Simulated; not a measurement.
H₅NOS₂Si, SMILES `N[Si](O)(S)S`. Charge 0, multiplicity 1.

Cartesian coordinates in Å:
```
N 0.238 -0.673 1.446
Si -0.080 0.006 -0.086
O -0.088 1.638 0.078
S -1.915 -0.927 -0.624
S 1.293 -0.306 -1.694
H 0.135 -1.666 1.578
H 1.002 -0.310 1.994
H -0.666 1.979 0.765
H -1.787 -0.639 -1.930
H 1.868 0.897 -1.526
```

List the harmonic frequencies (cm⁻¹, unscaled) at PBE0-D4/def2-TZVP. (Best estimate.)

The program gave: 87, 157, 193, 228, 246, 260, 285, 292, 383, 456, 469, 555, 714, 747, 819, 862, 899, 948, 1580, 2712, 2721, 3596, 3690, 3896.

Is this a minimum?

Yes, all 24 modes are real.

Give the ideal-gas thermochemistry at 298.15 K and 1 bar (rigid rotor, harmonic oscillator; point group C1, symmetry number 1).

Zero-point energy 160.3 kJ/mol; H(298) − E = 185.3 kJ/mol; entropy 374.7 J/(mol·K), of which translation 169.3, rotation 117.4, vibration 88.0; G(298) − E = 73.6 kJ/mol. Modes under 100 cm⁻¹ are hindered rotations or soft bends, so the harmonic entropy is rough.

And at 400, 500, 600, 800 and 1000 K?


| T (K) | H − E (kJ/mol) | S (J/mol/K) | G − E (kJ/mol) |
| --- | --- | --- | --- |
| 400 | 199.7 | 415.9 | 33.3 |
| 500 | 215.1 | 450.4 | -10.1 |
| 600 | 231.6 | 480.3 | -56.6 |
| 800 | 266.5 | 530.5 | -157.9 |
| 1000 | 303.6 | 571.9 | -268.3 |

Rotational constants (cm⁻¹)?

0.0912, 0.06417, 0.05212.

Wall-clock times of runs on this molecule (10 atoms): PBE0-D4/def2-TZVP relaxation, 56 s; PBE0-D4/def2-TZVP vibrational analysis, 2.4 min. They ran on 4 threads of Arm Neoverse V1. The hosts were shared, and the program was a development build.
